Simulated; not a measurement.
Reactions of FH7N2SSi2, SMILES `N[SiH2]S[SiH](N)F`.

Program: an electronic-structure code. Geometries: PBE0-D4/def2-TZVP. ΔE: electronic, gas phase. CBS: MP2 limit from def2 TZ/QZ plus the TZ coupled-cluster correction, frozen cores. This one scheme is used for every species. Double bonds are as drawn, so ΔE can hold a change between cis and trans. Functionals use def2-TZVPP. No spin–orbit coupling; open shells (•) take unrestricted orbitals. For Ge outer-core shells are correlated without core-valence functions, which leaves a few kJ/mol of doubt a bond. Scalar relativity is left out up to krypton. Each species was taken in one conformer, which may not be the lowest.

```json
{"reaction": "`N[SiH2]S[SiH](N)F` + `C=N` → `C=N[SiH](N)F` + `N[SiH2]S`", "ωB97M-V (eV)": "0.29", "B2PLYP (eV)": "0.21", "CCSD(T)/CBS(def2) (eV)": "0.29"}
{"reaction": "`N[SiH2]S[SiH](N)F` + `C=C1C[SiH2]1` → `N[SiH2]S[SiH2]N` + `F/C=C1/C[SiH2]1`", "ωB97M-V (eV)": "2.24", "B2PLYP (eV)": "2.26", "CCSD(T)/CBS(def2) (eV)": "2.33"}
{"reaction": "`N[SiH2]S[SiH](N)F` + `N[Si](O)(F)F` → `N[SiH2]O[Si](N)(F)F` + `N[SiH](F)S`", "ωB97M-V (eV)": "-0.54", "B2PLYP (eV)": "-0.61", "CCSD(T)/CBS(def2) (eV)": "-0.55"}
{"reaction": "`N[SiH2]S[SiH](N)F` + `N=CF` → `N[SiH](F)/N=C/F` + `N[SiH2]S`", "ωB97M-V (eV)": "0.12", "B2PLYP (eV)": "0.03", "CCSD(T)/CBS(def2) (eV)": "0.12"}
{"reaction": "`N[SiH2]S[SiH](N)F` → `N[SiH](F)[S]`• + `N[SiH2]`•", "ωB97M-V (eV)": "4.18", "B2PLYP (eV)": "3.86", "CCSD(T)/CBS(def2) (eV)": "4.17"}
{"reaction": "`N[SiH2]S[SiH](N)F` + CH₃NH₂ → `CN[SiH](N)F` + `N[SiH2]S`", "ωB97M-V (eV)": "0.05", "B2PLYP (eV)": "-0.03", "CCSD(T)/CBS(def2) (eV)": "0.03"}
{"reaction": "`N[SiH2]S[SiH](N)F` + `N[SiH](S)Cl` → `N[SiH2]S[SiH](N)Cl` + `N[SiH](F)S`", "ωB97M-V (eV)": "-0.03", "B2PLYP (eV)": "-0.02", "CCSD(T)/CBS(def2) (eV)": "-0.02"}
{"reaction": "`N[SiH2]S[SiH](N)F` + `C[SiH2]N` → `C[SiH](N)[SiH2]N` + `N[SiH](F)S`", "ωB97M-V (eV)": "0.93", "B2PLYP (eV)": "0.88", "CCSD(T)/CBS(def2) (eV)": "0.90"}
{"reaction": "`N[SiH2]S[SiH](N)F` + `N[SiH](O)O` → `N[SiH2]O[SiH](N)O` + `N[SiH](F)S`", "ωB97M-V (eV)": "-0.57", "B2PLYP (eV)": "-0.61", "CCSD(T)/CBS(def2) (eV)": "-0.56"}
{"reaction": "`N[SiH2]S[SiH](N)F` + `[NH2][GeH2][O][SiH](N)Cl` → `[NH2][GeH2][O][SiH](N)F` + `N[SiH2]S[SiH](N)Cl`", "ωB97M-V (eV)": "-0.03", "B2PLYP (eV)": "-0.04", "CCSD(T)/CBS(def2) (eV)": "-0.05"}
```

Largest T1 diagnostic: 0.015, for `N[SiH2]`•.

Wall-clock times of runs on species here (5 to 15 atoms): PBE0-D4/def2-TZVPP single point (24 runs), 0.75 to 7.5 s each on 2 to 4 threads, plus one NVIDIA H100 GPU for 8 of the runs; wB97M-V/def2-TZVPP single point (24 runs), 2.6 to 17 s each on 2 to 4 threads, plus one NVIDIA H100 GPU for 8 of the runs; CCSD(T)/def2-TZVPP single point (24 runs), 2 s to 1.9 min each on 2 to 4 threads, plus one NVIDIA H100 GPU for 9 of the runs; PBE0-D4/def2-TZVP vibrational analysis (15 runs), 11 s to 2.2 min each on 2 to 4 threads. They ran on various AMD EPYC, Arm Neoverse and Intel Xeon processors (where recorded). Some hosts and some GPUs were shared, so the times are rough. The program was a development build.
